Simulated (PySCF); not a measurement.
Species: HC6S radical, C₆HS (doublet state).
SMILES with atom numbers: `[CH:1]#[C:2][C:3]#[C:4][C:5]#[C:6][S:7]` (hydrogens: H8 on C1)

Computed with PBE0-D3(BJ)/def2-SVP geometry optimisation, gas phase in PySCF 2.14.0.

What internal coordinates does the optimisation give?

| bond | length (Å) |
| --- | --- |
| C1≡C2 | 1.225 |
| C2–C3 | 1.348 |
| C3≡C4 | 1.248 |
| C4–C5 | 1.321 |
| C5≡C6 | 1.267 |
| C6–S7 | 1.580 |
| C1–H8 | 1.075 |

A selection of angles:
| angle | degrees |
| --- | --- |
| C2–C1–H8 | 179.8 |
| C1–C2–C3 | 179.9 |
| C2–C3–C4 | 179.9 |
| C3–C4–C5 | 179.9 |
| C4–C5–C6 | 179.9 |
| C5–C6–S7 | 179.9 |

The 5 C–C bonds span 1.225 Å (C1≡C2, drawn triple) to 1.348 Å (C2–C3, drawn single), a spread of 0.123 Å.

Point group: C∞v (tolerance 0.08 Å). No PBE0-D3(BJ)/def2-SVP frequencies stand behind this structure, so it isn't proved a minimum. ⟨S²⟩ = 0.797 (exact for a doublet: 0.75).

Hardware: one thread, Arm Neoverse V1 (aarch64), shared host. Cost: 46 s, 0.42 GiB resident at most. This is the geometry optimisation.
